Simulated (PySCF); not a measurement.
**A small calculation by hand: oscillator strength and radiative lifetime**

Al(Cl)(OH)2(NH3) (AlClH5NO2), SMILES N.[Al]([OH])([OH])[Cl] (of its parts, which are bonded in the computed structure), neutral, multiplicity 1.

Geometry optimised at r2SCAN-D4/def2-SVP. The structure was generated by enumeration; whether it is a known compound was not checked. Other conformers were not sampled.

TDDFT-PBE/def2-SVPD run with PySCF puts the first singlet state with f over 0.02 at 5.73 eV (vertical), with the transition dipole (0.359, 0.348, 0.000) in atomic units.

Q: Find the oscillator strength, the wavelength and the radiative lifetime that this transition would have in vacuum if emission retraced absorption.

A: 
|μ|² = 0.2500 au, so |μ| = 1.27 D. ΔE = 5.73/27.211 = 0.2106 hartree. f = (2/3) ΔE |μ|² = 0.035 (the program prints 0.035).
λ = 1239.84/5.73 = 216 nm; ν = 46216 cm⁻¹.
Einstein's coefficient A = 0.6670 ν² f s⁻¹ (ν in cm⁻¹) = 5.0e7 s⁻¹, so τ = 1/A = 20 ns. This state is S2; the lower singlet has f = 0.000. The figure is the radiative limit of this one transition; relaxation, internal conversion, crossing to triplets and a medium change what is measured.
